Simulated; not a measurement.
Isolated molecules relaxed with PBE0-D4/def2-TZVP; ΔE leaves out vibrations. CCSD(T)/CBS is the MP2 limit (def2-TZVPP, def2-QZVPP) plus CCSD(T) − MP2 in def2-TZVPP, frozen cores. This one scheme is used for every species. DFT in def2-TZVPP. For Br, Ge outer-core shells are correlated without core-valence functions, which leaves a few kJ/mol of doubt a bond. Scalar relativity is left out up to krypton. Each species was taken in one conformer, which may not be the lowest.

`[CH3][GeH]([F])[Br]` + NH₃ → `[CH3][GeH]([NH2])[F]` + HBr  (ligand exchange at a Ge–Br bond)

`[CH3][GeH]([F])[Br]`:

Z-matrix (Å, degrees):
```
C
Ge 1 1.928
H 1 1.090 2 109.9
H 1 1.090 2 109.1 3 119.8
H 1 1.091 2 109.5 3 -120.4
F 2 1.736 1 107.4 3 -177.7
Br 2 2.297 1 110.2 3 -62.7
H 2 1.532 1 118.1 3 62.4
```

NH₃:

```xyz
4

N    -0.245   -0.074    0.119
H     0.023   -0.714   -0.619
H    -0.289    0.851   -0.292
H     0.511   -0.063    0.792
```

`[CH3][GeH]([NH2])[F]`:

```xyz
10

C     1.174    0.859    0.280
Ge    0.028   -0.536   -0.405
N    -1.522   -0.603    0.542
F    -0.286   -0.103   -2.079
H     2.078    0.929   -0.325
H     0.653    1.816    0.239
H     1.449    0.649    1.314
H     0.614   -1.952   -0.474
H    -2.170   -1.329    0.273
H    -2.018    0.271    0.637
```

HBr:

```xyz
2

Br    0.369    0.425   -0.433
H    -0.369   -0.425    0.433
```

```csv
level,ΔE (kJ/mol),difference from CCSD(T)/CBS
revPBE-D4,70.0,3.9
r2SCANh-D4,71.5,5.4
BHLYP-D4,71.8,5.7
BLYP,68.3,2.2
CCSD/def2-SVP,54.8,-11.3
CCSD(T)/def2-SVP,54.5,-11.6
MP2/def2-TZVPP,65.9,-0.2
SCS-MP2/def2-TZVPP,64.2,-1.9
HF/def2-QZVPP,71.3,5.2
CCSD/CBS(def2),66.1,0.0
CCSD(T)/CBS,66.1,0
```

Largest T1 diagnostic among the species: 0.011.

In def2-TZVPP, CCSD(T) changes the Hartree–Fock value by −8.7 kJ/mol (the triples alone add −0.1 kJ/mol) and MP2 changes it by −5.5 kJ/mol. At CCSD(T), def2-SVP lies −11.6 kJ/mol from the extrapolated value and def2-TZVPP −3.3 kJ/mol. Leaving LDA and LC-ωPBE aside and taking each functional with its dispersion term where it has one, the values, not all of them listed here, spread over 8.7 kJ/mol, from CAM-B3LYP-D4 to HSE06-D4. LDA lies −8.8 kJ/mol from PBE without D4.

CCSD(T)/CBS has its own doubt, a few kJ/mol and more with outer-core shells, so smaller differences from it don't rank the levels.

Wall-clock times of runs on species here (2 to 10 atoms): LC-wPBE/def2-TZVPP single point (3 runs), 0.55 to 2.3 s each; PBE0-D4/def2-TZVPP single point (4 runs), 0.46 to 2.8 s each; BHLYP-D4/def2-TZVPP single point (4 runs), 0.4 to 2.9 s each; CCSD(T)/def2-SVP single point (4 runs), 0.45 to 8 s each; PBE0-D4/def2-TZVP relaxation (4 runs), 2.4 to 22 s each; CCSD(T)/def2-TZVPP single point (4 runs), 0.89 s to 2.6 min each. They ran on 2 to 4 threads of various AMD EPYC and Arm Neoverse processors. The hosts were shared, and the program was a development build.
